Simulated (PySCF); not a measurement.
dimethyl selenide (C2H6Se), singlet, geometry from GFN2-xTB.

Here is a job for PySCF.
```python
from pyscf import gto, scf, dft

mol = gto.M(
    atom='''
C     1.42745564   -0.35252996    0.80410118
Se    0.01857231    0.17766848   -0.43947715
C    -1.49174355   -0.26246801    0.71714532
H     1.32047632   -1.40944573    1.03668694
H     2.38153568   -0.17314924    0.31701118
H     1.35160354    0.24752203    1.70786870
H    -1.46408325   -1.32353763    0.95374167
H    -2.40230747   -0.02556005    0.17451211
H    -1.43295603    0.33343014    1.62492343
''',
    basis='sto-3g',
    verbose=4,
)

mf = dft.RKS(mol)
mf.xc = 'r2scan'
mf.kernel()
```

Q: What does this run give for the number of basis functions, Mulliken (on the basis functions themselves) charges in atom order, dipole moment, nuclear repulsion energy?

A: 
```yaml
number_of_basis_functions: 34
Mulliken (on the basis functions themselves) charges in atom order: C1 -0.32, Se2 0.07, C3 -0.32, H4 0.09, H5 0.10, H6 0.09, H7 0.09, H8 0.10, H9 0.09
dipole_moment: 1.49 D
nuclear_repulsion_energy: 186.3433 Eh
```
